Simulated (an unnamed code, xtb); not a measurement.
**Relative energy of two isomers of C3H9NSSi2**

Structure a is `CS[Si@](C)([SiH3])C#N`, a singlet and structure b is `CS[Si@H]([SiH3])CC#N`, a singlet. Both are isolated molecules in the gas phase, relaxed with B3LYP/def2-SVP, each in the lowest conformer that the search found.

Runs give these differences E(b) − E(a): GFN2-xTB −48.6 kJ/mol; HF/STO-3G +82.6 kJ/mol (at GFN2-xTB geometries); r2SCAN-D4/def2-SVP +48.3 kJ/mol (at GFN2-xTB geometries).

**Question.** Estimate E(b) − E(a) at the level CCSD(T)/def2-SVP + ΔMP2/def2-TZVPP.

**Answer.** Calculated at CCSD(T)/def2-SVP + ΔMP2/def2-TZVPP: E(b) − E(a) = +56.9 kJ/mol, so structure a lies lower.

Level by level:

```csv
level,geometry,E(b) − E(a) (kJ/mol),departure from the last row (kJ/mol),"job, with rough time for the two"
GFN2-xTB,GFN2-xTB,−48.6,−105.6,optimisation
HF/STO-3G,GFN2-xTB,+82.6,+25.6,"single point, 0.4 s"
r2SCAN-D4/def2-SVP,GFN2-xTB,+48.3,−8.6,"single point, 4.1 s"
B3LYP/def2-SVP,B3LYP/def2-SVP,+45.1,−11.8,"optimisation, 72 s"
HF/def2-SVP,B3LYP/def2-SVP,+48.6,−8.3,part of the CCSD(T) run
MP2/def2-SVP,B3LYP/def2-SVP,+51.8,−5.1,part of the CCSD(T) run
CCSD(T)/def2-SVP,B3LYP/def2-SVP,+48.7,−8.3,single point
CCSD(T)/def2-SVP + ΔMP2/def2-TZVPP,B3LYP/def2-SVP,+56.9,,"single point, 76 s"
```

As drawn, b has 1 C–C, 1 Si–H in place of 1 C–Si, 1 C–H.

GFN2-xTB puts the two in the other order. The largest departure from CCSD(T)/def2-SVP + ΔMP2/def2-TZVPP is that of GFN2-xTB, 105.6 kJ/mol. A small imaginary or near-zero mode remains, so no thermal terms are given. The last row adds to CCSD(T) the change of the MP2 difference between the two basis sets, here +8.3 kJ/mol.

The correlated steps freeze 19 core orbitals. Codes used: unnamed code, xtb 6.7.1; the last row on 4 threads of Arm Neoverse V2 on a shared host.
